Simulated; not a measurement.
**Competing steps**

Reactants: C₂H₆BFO ([CH3][O][B]([CH3])[F]) (brackets give SMILES or just the links). Saddle points were found for several chosen steps; others may exist. Gas-phase electronic energies, without zero-point energy, by CCSD(T) at an estimated basis limit (MP2 extrapolated from triple and quadruple zeta, plus CCSD(T) − MP2 in triple zeta); the program, def2-TZVPP and QZVPP, frozen cores, on PBE0-D4/def2-TZVP structures. Extrapolation: Hartree–Fock as exp(−7.88 √X), correlation as X^−2.97. No counterpoise correction.

(1) Rank the steps by the energy of their saddle points, lowest first, and give each saddle's height above the lowest. (Judge from chemistry; the value comes from the calculation.)
A. ring closure by C–H transfer, to C₂H₅BO ([CH3][B]1[CH2][O]1) + HF (breaks or loosens B–F, C–H; forms B–C, F–H)
B. ring closure by C–H transfer, to CH₂BFO ([F][B]1[CH2][O]1) + CH₄ (breaks or loosens B–C, C–H; forms B–C, C–H)

(2) Does the lowest of these saddles lead to the lowest end structure (the products still in contact)? (A judgement: the text doesn't fix the answer.)

T1 diagnostic: at most 0.013.

For scale, one of the runs: CCSD(T)/def2-TZVPP, 239 basis functions, launched by `dft run in.yaml --threads 4 --pin off --events-out ev --progress --plain --max-ram 9574MiB`. The run took 2.2 min on 4 CPU threads of an Arm Neoverse V1 (shared host), with 5 GiB of host memory at its peak.

Results:

(1) By the calculation: B (0.000 eV), A (0.253 eV). Heights count from the lowest.

The lowest of these saddles lies at 3.654 eV relative to the reactant.

(2) By the calculation: Yes. Relative to the reactant, the ends lie at 1.973 (CH₂BFO ([F][B]1[CH2][O]1) + CH₄); 2.940 (C₂H₅BO ([CH3][B]1[CH2][O]1) + HF) eV.
